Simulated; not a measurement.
The nobelium ion No2+, configuration [Rn] 5f13.5 7p0.5 (fractional occupations, a model configuration). All-electron calculation, Dirac Kohn-Sham, PBE, spin-unpolarised, spherical densities, finite nucleus; open shells are shared between the two j in proportion to 2j + 1; Fermi nuclear charge, rms radius 5.9 fm (estimated from 0.836 A^(1/3) + 0.57 fm). Program: a radial shooting solver on a logarithmic mesh with Libxc functionals.

Spin-orbit splittings of the eigenvalues, e(l+1/2) - e(l-1/2), with zeta = 2 splitting/(2l+1) and mean radii in bohr:

shell  occ.  splitting (eV)  zeta (eV)  <r> j=l-1/2  <r> j=l+1/2
2p        6            6486       4324      0.03804      0.04974
3p        6            1534       1023       0.1169       0.1377
3d       10           290.0      116.0       0.1180       0.1240
4p        6           420.2      280.1       0.2666       0.3060
4d       10           73.70      29.48       0.2991       0.3103
4f       14           20.71      5.919       0.2921       0.2974
5p        6           110.6      73.75       0.5612       0.6437
5d       10           16.24      6.497       0.7003       0.7283
5f     13.5           2.401     0.6861        1.012        1.049
6p        6           17.07      11.38        1.334        1.610
7p      0.5           1.942      1.294        3.688        4.273

The calculation behind this took 0.27 s on one thread (processor not recorded).
